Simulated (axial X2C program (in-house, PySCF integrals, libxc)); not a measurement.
TsCl along the bond: HF, two-component

All values were computed with an axial X2C code built on PySCF integrals. Two-component (2c) means X2C with spin–orbit coupling and atomic mean-field two-electron Coulomb and Gaunt terms. Basis: Ts dyall-cv3z [14s16p11d8f1g], Cl dyall-av3z [9s8p3d2f] (cores contracted in-house); Gaussian nuclei, density fitting, unrestricted open shells. Masses: Ts 294 u (mass number), Cl 34.969 u.

State: Ω = 0 (closed shell). Dipoles are positive if Cl is the positive end.

```tsv
R (Å)	μ (D)	HOMO (eV)	LUMO (eV)
2.332	-4.252	-7.17	0.39
2.439	-4.962	-7.38	0.10
2.519	-5.485	-7.53	-0.11
2.600	-6.000	-7.68	-0.32
2.680	-6.510	-7.82	-0.51
2.774	-7.100	-7.99	-0.73
2.868	-7.684	-8.14	-0.94
2.988	-8.432	-8.34	-1.19
3.136	-9.341	-8.56	-1.48
3.350	-10.658	-8.84	-1.85
```

(1) The minimum lies at 2.710 Å. What is the dipole moment there, and its slope?

The state is one determinant whose occupation by symmetry is held fixed; it was picked as the lowest of a PBE0 search that is not exhaustive. The closed shell is kept restricted, so the energy runs too high when the bond is stretched far.

## Answers

(1) At HF, 2c, with the sign and origin stated: μ = -6.70 D, dμ/dR = -6.29 D/Å.

Run time: a run of the calculation behind this (2 atoms in its input) took 6.7 s of wall time on one thread of Intel Xeon at 2.3 GHz. The host was shared, so the time is rough.
